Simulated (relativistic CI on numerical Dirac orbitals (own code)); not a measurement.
# No LIX: q coefficients and field-shift factors

These numbers are calculated, not measured: Dirac-Coulomb-Breit CI, separate exchange-only KLI orbitals for each configuration, derivatives by finite differences, unscaled Slater integrals, QED left out (own radial code, finite nucleus).

Configurations in the expansion (outside the closed core [Ar] 3d10): 4s2.4p6.4d8, 4s2.4p6.4d7.4f, 4s2.4p5.4d9, 4s2.4p4.4d10, 4s2.4p5.4d8.4f, 4s.4p6.4d9, 4s.4p6.4d8.4f, 4p6.4d10. Levels of other configurations are missing.

With x = (α/α₀)² − 1 an excitation energy changes as ω = ω₀ + qx; K = 2q/ω₀ is the relative enhancement. Terms are leading LS components, so labels can repeat. The field-shift factor is F = δν/δ⟨r²⟩ for the transition from the lowest level.

Lowest level 4s2.4p6.4d8 3F_4.

```csv
Level,ω₀ (cm⁻¹),q (cm⁻¹),F (GHz/fm²)
4s2.4p6.4d8 1D_2,44768,1306,-1.68
4s2.4p6.4d8 1S_0,153694,8098,2.85
4s2.4p6.4d8 3F_3,748714,795700,109
4s2.4p6.4d8 3P_2,797981,797500,109
4s2.4p6.4d8 3P_1,820951,799000,112
4s2.4p6.4d8 1G_4,823896,792500,111
4s2.4p6.4d8 3F_2,1535904,1.593e+06,216
4s2.4p6.4d8 3P_0,1660455,1.593e+06,222
4s2.4p6.4d7.4f 3G°_4,2635326,22990,209
4s2.4p6.4d7.4f 5G°_5,2655535,30140,211
4s2.4p6.4d7.4f 3F°_3,2665951,37520,210
4s2.4p6.4d7.4f 3P°_2,2670138,26250,210
4s2.4p6.4d7.4f 3F°_2,2682681,29770,208
4s2.4p6.4d7.4f 3H°_6,2683803,21280,210
4s2.4p6.4d7.4f 3I°_7,2688936,13760,211
4s2.4p6.4d7.4f 3D°_1,2704010,32540,204
4s2.4p6.4d7.4f 3G°_4,2717625,26800,208
4s2.4p6.4d7.4f 3G°_3,2735537,30360,211
4s2.4p6.4d7.4f 3P°_0,2762497,29600,212
4s2.4p6.4d7.4f 3F°_3,2797647,34610,213
4s2.4p6.4d7.4f 3H°_5,2803884,30250,215
4s2.4p6.4d7.4f 3P°_1,2815558,40850,210
4s2.4p6.4d7.4f 3G°_4,2827155,36740,214
```

At this charge energies of transitions that change n are usually good to better than 1 %, and those within a shell (Δn = 0) to a few per cent.

Q: Which transition from the lowest level has the largest |K|?

A: 4s2.4p6.4d8 3F_3 at 748714 cm⁻¹, K = 2.13.
